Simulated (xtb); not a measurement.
The xtb input:
```
$ xtb mol.xyz --gfn 1 --uhf 1 --ohess --json

# file mol.xyz
17

C      1.51380197     0.81809202     0.50539771
Si     1.63754306    -0.92661904    -0.13014090
C     -0.04128886    -1.75001797     0.21374552
Si    -1.56054583    -0.84447112    -0.48872294
C     -1.26109377     1.02671936    -0.65496501
Si    -0.07402361     1.78201665     0.62271278
H      2.42327905     1.30358455     0.82984475
H      2.72881351    -1.65115256     0.54335961
H      1.90634651    -0.94257836    -1.57982010
H     -0.02920890    -2.77013691    -0.16692046
H     -0.16041559    -1.83641026     1.29372713
H     -1.89053458    -1.39651614    -1.81382299
H     -2.71149695    -1.07856137     0.39995844
H     -2.21868474     1.54335451    -0.61239872
H     -0.85904916     1.22467750    -1.64859725
H      0.16152622     3.20948361     0.34474771
H     -0.66072177     1.67252382     1.97096759
```

What does this run give for the total energy at the end of the optimisation, harmonic frequencies (imaginary ones negative), zero-point energy?


The total energy at the end of the optimisation is -17.7803 Eh, the harmonic frequencies (imaginary ones negative) comes out as 46, 95, 104, 190, 208, 270, 404, 407, 431, 466, 506, 565, 570, 584, 605, 605, 644, 673, 687, 736, 757, 763, 776, 825, 867, 871, 871, 882, 883, 949, 970, 978, 1366, 1368, 2165, 2166, 2176, 2181, 2183, 2184, 2850, 2850, 2889, 2889, 2969 cm⁻¹ and the zero-point energy is 70.7 kcal/mol.
